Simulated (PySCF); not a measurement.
# Working out the ionisation energy of Rn

Rn [Rn] (1S) → Rn⁺ [Xe] 4f14 5d10 6s2 6p5 (2P). Computed with PySCF 2.14 in aug-cc-pVTZ-DK3 (9s8p6d3f, 84 functions), with the spin-free X2C one-electron Hamiltonian (Gaussian nucleus). Frozen: [Xe] 4f14 5d10. Energies in hartree (1 hartree = 27.21139 eV):

```csv
part,Rn (lower),Rn⁺ (upper)
UHF,-23553.155251,-23552.759509
MP2 opposite-spin,-0.098285,-0.078985
MP2 same-spin,-0.031966,-0.023012
```

Q: What does Hartree-Fock give?

A: (-23552.759509) − (-23553.155251) = 0.395742 hartree = 10.769 eV.

Q: What do MP2 and SCS-MP2 (6/5 opposite-spin, 1/3 same-spin) give?

A: The opposite-spin parts differ by 0.525 eV and the same-spin parts by 0.244 eV. MP2: 10.769 + (0.525) + (0.244) = 11.538 eV. SCS-MP2: 10.769 + 1.2 × (0.525) + (0.244)/3 = 11.480 eV.

A first-order spin-orbit estimate adds -1.123 eV to MP2 (valence), giving 10.415 eV against 10.748 eV (measured; NIST Atomic Spectra Database, ionization energies).

What remains against the reference includes basis incompleteness, the frozen core and correlation beyond second order.
